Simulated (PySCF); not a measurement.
**[Hf(OCH3)2]2+ at several levels of theory**

Computed with PySCF 2.14.0 (density fitting, no spin-orbit coupling) at the geometry relaxed with PBE0:

```xyz
11
[Hf(OCH3)2]2+ (singlet)
Hf    0.0000    0.0000   -0.4185
O     1.4519    0.0094    0.6685
C     2.4169    0.0110    1.7446
H     3.3957   -0.2292    1.3086
H     2.4213    1.0159    2.1897
H     2.1118   -0.7430    2.4828
O    -1.4519   -0.0094    0.6685
C    -2.4169   -0.0110    1.7446
H    -3.3957    0.2292    1.3086
H    -2.4213   -1.0159    2.1897
H    -2.1118    0.7430    2.4828
```

| level | basis | state | HOMO (eV) | gap (eV) | charge on Hf1 (e) | dipole about the centre of mass (D) | largest force component (eV/Å) |
| --- | --- | --- | --- | --- | --- | --- | --- |
| PBE0 | Hf def2-SVP with ECP60, O def2-SVP, C def2-SVP, H def2-SVP | singlet | -18.38 | 4.57 | 1.75 | 0.26 | 0.01 |
| BLYP | the same | singlet | -16.85 | 2.15 | 1.58 | 0.95 | 1.46 |
| PBE0 | Hf def2-TZVP with ECP60, O def2-TZVP, C def2-TZVP, H def2-TZVP | singlet | -18.35 | 4.59 | 1.92 | 0.18 | 0.74 |

Charges are Mulliken's, which hang on the basis. The relaxation used the grid (50, 194), these runs (75, 302) or, all-electron (x2c bases, spin-free X2C Hamiltonian), (99, 590).

**Question.** What does revPBE with Hf def2-SVP with ECP60, O def2-SVP, C def2-SVP, H def2-SVP give here?

**Answer.** state singlet, HOMO (eV) -16.93, gap (eV) 2.42, charge on Hf1 (e) 1.60, dipole about the centre of mass (D) 0.89, largest force component (eV/Å) 1.13. Time: 14 s on 2 threads of Arm Neoverse V2, on a shared host, from an already converged density.

In the first row's basis the gap widens with exact exchange: 2.2 to 2.4 eV for BLYP, revPBE (none); 4.6 eV for PBE0 (a fixed share).

No frequency check is given that shows the relaxed geometry to be a minimum, and it was reached by following one of several unstable modes of a saddle point.
